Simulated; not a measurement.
Two members of one family (Series Mo(O)2X2), computed with an electronic-structure code in the gas phase; def2 core potentials for Mo, no spin–orbit coupling. The two geometries come from different levels. Binding counts from free atoms in the multiplicity of their measured ground term, without zero-point energy. Names give formal oxidation states. The structures are stationary points that may keep the symmetry of their start.

First: MoO2(NH2)2 (singlet, charge 0, PBE0-D4/def2-SVP geometry).

```csv
atom,x (Å),y (Å),z (Å)
Mo1,0.382,0.076,-0.525
O2,1.098,-1.219,-1.322
O3,0.726,1.584,-1.186
N4,1.021,0.073,1.295
H5,1.135,0.908,1.862
H6,1.355,-0.753,1.781
N7,-1.530,-0.175,-0.596
H8,-1.983,-1.078,-0.695
H9,-2.205,0.583,-0.614
```

```csv
level,HOMO (eV),LUMO (eV),gap (eV),binding per atom (eV)
PBE-D4/def2-SVP,-6.11,-2.42,3.69,4.30
B97M-V/def2-TZVP,-6.64,-2.43,4.21,3.99
PBE0-D4/def2-SVP,-7.55,-1.66,5.88,3.96
PBE0-D4/def2-TZVP,-7.66,-1.76,5.91,3.94
r2SCAN0-D4/def2-TZVP,-7.89,-1.72,6.17,3.75
```

Metal–donor distances: 2 × O 1.68 Å, 2 × N 1.93 Å.

Second: MoO2(CH3)2 (singlet, charge 0, r2SCAN-D4/def2-SVP geometry).

Cartesian coordinates in Å:
```
Mo -0.082 0.296 -0.729
O 0.265 1.886 -1.174
O -0.632 -0.571 -2.069
C -1.599 0.324 0.718
H -2.505 0.846 0.370
H -1.215 0.846 1.613
H -1.867 -0.716 0.976
C 1.677 -0.604 -0.028
H 1.431 -1.624 0.316
H 2.073 -0.009 0.814
H 2.454 -0.674 -0.806
```

What does the change do? Estimate second minus first.


| level | Δ HOMO (eV) | Δ LUMO (eV) | Δ gap (eV) | Δ binding per atom (eV) |
| --- | --- | --- | --- | --- |
| PBE-D4/def2-SVP | -1.11 | -1.10 | 0.02 | 0.01 |
| B97M-V/def2-TZVP | -0.99 | -1.05 | -0.06 | 0.09 |
| PBE0-D4/def2-SVP | -1.11 | -1.15 | -0.03 | 0.11 |
| PBE0-D4/def2-TZVP | -0.97 | -1.04 | -0.08 | 0.10 |
| r2SCAN0-D4/def2-TZVP | -0.95 | -1.04 | -0.09 | 0.17 |

Metal–donor distances: 2 × O 1.69 Å, 2 × C 2.10 Å.

Timing: 16 timed runs behind this (inputs of 9 to 11 atoms) took 1.1 to 63 s of wall time each (median 7.5 s), on 2 to 4 threads of Arm Neoverse V1 or Arm Neoverse V2. Among them: PBE-D4/def2-SVP single point (2 runs, 9 to 11 atoms), 1.1 to 1.8 s each on 2 to 4 threads; PBE0-D4/def2-SVP relaxation (9 atoms), 20 s on 2 threads. Launch command of the longest: `dft run in.yaml --threads 2 --pin off --events-out ev --progress --plain --max-ram 4352MiB`. Each time covers all that its run computed. The hosts were shared with other jobs. The program was a development build.
